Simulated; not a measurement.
Reactions of CH$_{5}$B$_{2}$F, SMILES `BB(C)F`.

Gas-phase electronic energies from the program, PBE0-D4/def2-TZVP geometries. CCSD(T)/CBS adds triple-zeta CCSD(T) − MP2 to the extrapolated MP2 energy (def2 sets, frozen cores). This one scheme is used for every species. Functionals use def2-TZVPP. For Ge outer-core shells are correlated without core-valence functions, which leaves a few kJ/mol of doubt a bond. Scalar relativity is left out up to krypton. One conformer a species, not always the lowest. Close contacts that the SMILES don't draw, and that count in the energies: Al···F 2.01 Å in `CB(F)[NH][AlH2]`.

```json
{"reaction": "`BB(C)F` + `C#CC(=C)C` → `C=C(C)B(C)F` + `BC#C`", "ωB97X-V (eV)": "-1.03"}
{"reaction": "`BB(C)F` + `NC(=O)S` → `BNC(=O)S` + `CBF`", "ωB97X-V (eV)": "-1.54"}
{"reaction": "`BB(C)F` + `[NH2][AlH2]` → `CB(F)[NH][AlH2]` + BH₃", "ωB97X-V (eV)": "-1.43"}
{"reaction": "`BB(C)F` + `Cl[CH2][GeH3]` → `BB(C)CCl` + `[F][GeH3]`", "ωB97X-V (eV)": "0.50"}
{"reaction": "`BB(C)F` + `NBF` → `BB(F)BF` + CH₃NH₂", "ωB97X-V (eV)": "2.75"}
{"reaction": "`BB(C)F` + silanol → `CB(F)O[SiH3]` + BH₃", "ωB97X-V (eV)": "-1.72"}
{"reaction": "`BB(C)F` + `C=C1C[SiH]1[SiH3]` → `B[SiH]1CC1=C` + `CB(F)[SiH3]`", "ωB97X-V (eV)": "0.19"}
{"reaction": "`BB(C)F` + `[NH2][AlH2]` → `B[NH][AlH2]` + `CBF`", "ωB97X-V (eV)": "-1.56"}
```

Question: Give the CCSD(T)/CBS values in the same order. (Estimate.)

Answer: the program gave: -1.07, -1.60, -1.49, 0.57, 2.80, -1.75, 0.15, -1.60 eV.

Largest T1 diagnostic: 0.016, for `BNC(=O)S`.

Wall-clock times of runs on species here (4 to 14 atoms): PBE0-D4/def2-TZVPP single point (22 runs), 0.45 to 4 s each; wB97X-V/def2-TZVPP single point (22 runs), 1.1 to 11 s each; CCSD(T)/def2-TZVPP single point (22 runs), 0.85 s to 9.2 min each; PBE0-D4/def2-TZVP vibrational analysis (20 runs), 3.5 s to 4.3 min each. They ran on 2 to 4 threads of various AMD EPYC, Arm Neoverse and Intel Xeon processors (where recorded). Some hosts were shared, and the program was a development build.
